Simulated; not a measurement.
Species: neutral rhenium. Configuration: [Kr] 4d10 4f14 5s2 5p5 5d5 6s2 7s1 (not the ground configuration).

Calculated with a radial shooting solver on a logarithmic mesh with Libxc functionals: Dirac Kohn-Sham, PBE, spin-unpolarised, spherical densities, finite nucleus; open shells fill j = l - 1/2 first; Fermi nuclear charge, rms radius 5.3698 fm.

Energy parts (hartree):
part                       energy
total                 -16713.2995
kinetic                18890.9991
electron-nucleus      -41780.8599
Hartree                 6509.0179
exchange-correlation    -332.4565

Orbitals (lengths in bohr, moments of r in powers of bohr; r(90%) holds 90 % of the orbital's charge):
[
 {"orbital": "1s1/2", "occ.": "2", "eigenvalue (hartree)": "-2629.122", "<r^2>": "0.0004481", "<r^4>": "5.462e-07", "r(90%)": "0.0329", "small-component weight": "8.02e-02"},
 {"orbital": "2s1/2", "occ.": "2", "eigenvalue (hartree)": "-455.8273", "<r^2>": "0.006819", "<r^4>": "0.00008127", "r(90%)": "0.118", "small-component weight": "1.82e-02"},
 {"orbital": "2p1/2", "occ.": "2", "eigenvalue (hartree)": "-436.2727", "<r^2>": "0.004859", "<r^4>": "0.00004880", "r(90%)": "0.104", "small-component weight": "1.83e-02"},
 {"orbital": "2p3/2", "occ.": "4", "eigenvalue (hartree)": "-383.3664", "<r^2>": "0.006057", "<r^4>": "0.00007195", "r(90%)": "0.115", "small-component weight": "1.65e-02"},
 {"orbital": "3s1/2", "occ.": "2", "eigenvalue (hartree)": "-105.7863", "<r^2>": "0.04448", "<r^4>": "0.002993", "r(90%)": "0.290", "small-component weight": "6.01e-03"},
 {"orbital": "3p1/2", "occ.": "2", "eigenvalue (hartree)": "-97.03501", "<r^2>": "0.04075", "<r^4>": "0.002634", "r(90%)": "0.281", "small-component weight": "5.96e-03"},
 {"orbital": "3p3/2", "occ.": "4", "eigenvalue (hartree)": "-85.54562", "<r^2>": "0.04730", "<r^4>": "0.003510", "r(90%)": "0.302", "small-component weight": "5.43e-03"},
 {"orbital": "3d3/2", "occ.": "4", "eigenvalue (hartree)": "-70.81375", "<r^2>": "0.03659", "<r^4>": "0.002372", "r(90%)": "0.275", "small-component weight": "5.32e-03"},
 {"orbital": "3d5/2", "occ.": "6", "eigenvalue (hartree)": "-68.31960", "<r^2>": "0.03838", "<r^4>": "0.002588", "r(90%)": "0.281", "small-component weight": "5.17e-03"},
 {"orbital": "4s1/2", "occ.": "2", "eigenvalue (hartree)": "-22.34456", "<r^2>": "0.2193", "<r^4>": "0.06979", "r(90%)": "0.633", "small-component weight": "1.99e-03"},
 {"orbital": "4p1/2", "occ.": "2", "eigenvalue (hartree)": "-18.68923", "<r^2>": "0.2256", "<r^4>": "0.07590", "r(90%)": "0.647", "small-component weight": "1.90e-03"},
 {"orbital": "4p3/2", "occ.": "4", "eigenvalue (hartree)": "-16.00932", "<r^2>": "0.2604", "<r^4>": "0.1011", "r(90%)": "0.695", "small-component weight": "1.70e-03"},
 {"orbital": "4d3/2", "occ.": "4", "eigenvalue (hartree)": "-10.00022", "<r^2>": "0.2821", "<r^4>": "0.1280", "r(90%)": "0.739", "small-component weight": "1.50e-03"},
 {"orbital": "4d5/2", "occ.": "6", "eigenvalue (hartree)": "-9.50496", "<r^2>": "0.2950", "<r^4>": "0.1401", "r(90%)": "0.756", "small-component weight": "1.45e-03"},
 {"orbital": "5s1/2", "occ.": "2", "eigenvalue (hartree)": "-3.43845", "<r^2>": "1.194", "<r^4>": "2.087", "r(90%)": "1.48", "small-component weight": "4.62e-04"},
 {"orbital": "5p1/2", "occ.": "2", "eigenvalue (hartree)": "-2.32403", "<r^2>": "1.437", "<r^4>": "3.137", "r(90%)": "1.64", "small-component weight": "3.86e-04"},
 {"orbital": "4f5/2", "occ.": "6", "eigenvalue (hartree)": "-1.94014", "<r^2>": "0.4089", "<r^4>": "0.3762", "r(90%)": "0.943", "small-component weight": "1.05e-03"},
 {"orbital": "5p3/2", "occ.": "3", "eigenvalue (hartree)": "-1.91078", "<r^2>": "1.700", "<r^4>": "4.412", "r(90%)": "1.78", "small-component weight": "3.31e-04"},
 {"orbital": "4f7/2", "occ.": "8", "eigenvalue (hartree)": "-1.84756", "<r^2>": "0.4217", "<r^4>": "0.4022", "r(90%)": "0.958", "small-component weight": "1.03e-03"},
 {"orbital": "5d3/2", "occ.": "4", "eigenvalue (hartree)": "-0.46174", "<r^2>": "3.498", "<r^4>": "22.46", "r(90%)": "2.67", "small-component weight": "1.70e-04"},
 {"orbital": "5d5/2", "occ.": "1", "eigenvalue (hartree)": "-0.42331", "<r^2>": "3.751", "<r^4>": "26.03", "r(90%)": "2.77", "small-component weight": "1.59e-04"},
 {"orbital": "6s1/2", "occ.": "2", "eigenvalue (hartree)": "-0.37708", "<r^2>": "8.751", "<r^4>": "118.5", "r(90%)": "4.06", "small-component weight": "6.71e-05"},
 {"orbital": "6p1/2", "occ.": "0", "eigenvalue (hartree)": "-0.17914", "<r^2>": "14.65", "<r^4>": "365.5", "r(90%)": "5.37", "small-component weight": "4.05e-05"},
 {"orbital": "6p3/2", "occ.": "0", "eigenvalue (hartree)": "-0.14561", "<r^2>": "18.37", "<r^4>": "582.6", "r(90%)": "6.07", "small-component weight": "3.27e-05"},
 {"orbital": "7s1/2", "occ.": "1", "eigenvalue (hartree)": "-0.05639", "<r^2>": "74.87", "<r^4>": "8103", "r(90%)": "11.7", "small-component weight": "7.11e-06"},
 {"orbital": "6d3/2", "occ.": "0", "eigenvalue (hartree)": "-0.01849", "<r^2>": "105.9", "<r^4>": "18280", "r(90%)": "14.4", "small-component weight": "4.06e-06"},
 {"orbital": "6d5/2", "occ.": "0", "eigenvalue (hartree)": "-0.01794", "<r^2>": "108.6", "<r^4>": "19180", "r(90%)": "14.6", "small-component weight": "3.99e-06"}
]

The highest occupied level is 7s1/2 at -1.534 eV. The configuration is held as typed, so some empty levels lie below it. The density falls to 0.001 e/bohr^3 at r = 4.43 bohr. Summed over all electrons, <r^2> = 131.9 bohr^2, which gives a Langevin (diamagnetic) susceptibility term of -104 x 10^-6 cm^3/mol.

Cost: the run behind this took 0.19 s of wall time on one thread (processor not recorded).
